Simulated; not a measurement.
Results of a calculation; reference values are marked as such.
Problem. Code: a radial shooting solver on a logarithmic mesh with Libxc functionals. Model: scalar-relativistic Kohn-Sham, PBE, spin-unpolarised, spherical densities, finite nucleus; Fermi nuclear charge, rms radius of each element as measured or else 0.836 A^(1/3) + 0.57 fm. Each species is in its NIST ground configuration. Rank Rf, Sg, Db, Bh, Hs by Delta-SCF ionisation energy (eV), largest first.

Solution. Hs 9.526, Bh 8.586, Sg 7.627, Db 6.638, Rf 5.603.

Cost: 10 timed runs behind this needed 0.18 to 0.2 s of wall time each (median 0.19 s), on one thread (processor not recorded).
